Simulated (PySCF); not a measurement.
A species of formula C6H8FN has this rotational fingerprint, computed with PBE0/def2-SVPD in PySCF (dipole) on a GFN2-xTB geometry, gas phase:

- Rotational constants: A = 5170, B = 1001, C = 898.1 MHz
- Dipole components: |μa| = 1.89 D, |μb| = 0.39 D, |μc| = 0.07 D
- Inertial defect: -39.72 u·Å²
- κ: -0.95

Question: Which candidate fits, each taken in the one conformer that was computed?
A. `[N:1]#[C:2][C@@H:3]1[CH2:4][CH2:5][C@@H:6]([F:7])[CH2:8]1` with C2–C3–C4–C5 -81°, C3–C4–C5–C6 -40°, C4–C5–C6–F7 -89°, C5–C6–C8–C3 -5°
B. `[CH3:1]/[CH:2]=[C:3](\[CH3:4])[C@H:5]([F:6])[C:7]#[N:8]` with C2–C3–C5–F6 10°
C. `[CH2:1]=[N:2][C:3](=[CH2:4])[CH2:5]/[CH:6]=[CH:7]\[F:8]` with C1–N2–C3–C4 50°, N2–C3–C5–C6 -70°, C3–C5–C6–C7 -120°

Answer: C. It is C=NC(=C)C/C=C\F, a near-prolate asymmetric top, point group C1. The candidates at the same level (rigid rotor, commonest isotopes):

| SMILES | A (MHz) | B (MHz) | C (MHz) | μa (D) | μb (D) | μc (D) | Δ (u·Å²) | point group | rotor |
| --- | --- | --- | --- | --- | --- | --- | --- | --- | --- |
| C/C=C(\C)[C@H](F)C#N | 3060 | 1379 | 1132 | 3.32 | 0.27 | 1.99 | -85.26 | C1 | asymmetric top |
| C=NC(=C)C/C=C\F | 5170 | 1001 | 898.1 | 1.89 | 0.39 | 0.07 | -39.72 | C1 | near-prolate asymmetric top |
| N#C[C@@H]1CC[C@@H](F)C1 | 4503 | 1391 | 1288 | 1.88 | 0.35 | 1.34 | -83.36 | C1 | near-prolate asymmetric top |

`C/C=C(\C)[C@H](F)C#N` has A 41 % too low; `N#C[C@@H]1CC[C@@H](F)C1` has C 43 % too high. No structure here is proved a minimum.

Cost: 3 timed runs behind this (TDDFT PBE0/def2-SVPD; inputs of 16 atoms) took 42 to 54 s of wall time each, on one thread of Arm Neoverse V1 (where recorded). Some hosts were shared, so the times are rough.
